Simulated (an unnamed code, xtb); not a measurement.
One start relaxed at several levels (xtb for GFN2-xTB, else the unnamed code in def2-TZVP; the unnamed code runs restricted): CH6F2Si2 (intended: SMILES F[SiH](F)C[SiH3]), every atom displaced at random, sigma 0.10 A.

```xyz
11

F     -0.7151     0.7026    -2.2512
Si    -0.5854     1.2444    -0.6313
F     -2.1352     1.0386     0.1530
C      0.7613     0.4172     0.3402
Si     0.0919    -1.4260     0.3226
H     -0.2233     2.8859    -0.3272
H      0.6177     0.6135     1.5052
H      1.5492     0.5218    -0.0231
H      1.2162    -2.2694     1.0491
H     -1.0121    -1.7303     1.1070
H      0.4348    -1.9981    -1.2444
```
Charge 0, spin multiplicity 1.

Bonds are judged by distance (1.2 times the sum of covalent radii, 1.32 for bridging hydrogen, 1.5 where pieces are held stiffly; atoms across a flat four-ring of two O, N, S or halogen bridges, and doubly bridged s-block atoms, are not joined).

```tsv
level	first stationary point	lowering from it (kcal/mol)	final structure	point group	C–Si bonds (Å)	F–Si bonds (Å)	C–H bonds (Å)	lowest mode (cm⁻¹)	rough cost (core-s, shared machine)
GFN2-xTB	minimum	0.0	same bonds	Cs	1.878 to 1.913	1.601	1.090	42	-
PBE	minimum	0.0	same bonds	Cs	1.851 to 1.895	1.609 to 1.610	1.103	25	300
PBE0	minimum	0.0	same bonds	Cs	1.839 to 1.882	1.590	1.096	27	600
```
